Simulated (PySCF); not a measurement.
HFSi, charge -1, doublet, at a GFN2-xTB geometry (a state made from the parent by changing its charge; the spin is typed, not shown lowest).

Input for PySCF:
```python
from pyscf import gto, scf, solvent

mol = gto.Mole()
mol.atom = '''
    Si   -0.233021   -0.396633    0.507668
    H    -0.995402   -1.223252   -0.599320
    F     0.473077    0.752901   -0.723115
'''
mol.basis = 'def2-tzvp'
mol.charge = -1
mol.spin = 1
mol.verbose = 3
mol.build()

mf = scf.UHF(mol)
mf = mf.PCM()
mf.with_solvent.method = 'IEF-PCM'
mf.with_solvent.eps = 19.264
mf.with_solvent.lebedev_order = 41
mf.kernel()
mf.analyze()
```

**Question.** What does this run give for the <S^2>, number of basis functions, nuclear repulsion energy, HOMO energy, total energy?

**Answer.** 
```
Property                          Value
-------------------------  ------------
<S^2>                             0.783
number of basis functions            74
nuclear repulsion energy     43.1389 Eh
HOMO energy                    -6.11 eV
total energy               -389.0967 Eh
```

These values belong to the state on which the SCF converged, which isn't shown to be the lowest.

**Question.** Roughly what does it cost on one core?

**Answer.** around 28 core-seconds (rough).
